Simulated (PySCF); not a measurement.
**Worked example: oscillator strength and radiative lifetime**

Al(F)(Me)2(OH2) (C2H8AlFO), SMILES O.[CH3][Al]([CH3])[F] (of its parts, which are bonded in the computed structure), neutral, multiplicity 1.

Geometry: B3LYP-D3(BJ)/def2-SVP. The structure was generated by enumeration; whether it is a known compound was not checked.

TDA-PBE/def2-SVPD in PySCF puts the first singlet state with f over 0.02 at 6.07 eV (vertical), with the transition dipole (-0.215, -0.516, -0.222) in atomic units.

Q: Find the oscillator strength, the wavelength and the radiative lifetime that this transition would have in vacuum if emission retraced absorption.

A: 
|μ|² = 0.3618 au, so |μ| = 1.53 D. ΔE = 6.07/27.211 = 0.2231 hartree. f = (2/3) ΔE |μ|² = 0.054 (the program prints 0.054).
λ = 1239.84/6.07 = 204 nm; ν = 48958 cm⁻¹.
Einstein's coefficient A = 0.6670 ν² f s⁻¹ (ν in cm⁻¹) = 8.6e7 s⁻¹, so τ = 1/A = 12 ns. This state is S2; the lower singlet has f = 0.020. The figure is the radiative limit of this one transition; relaxation, internal conversion, crossing to triplets and a medium change what is measured.
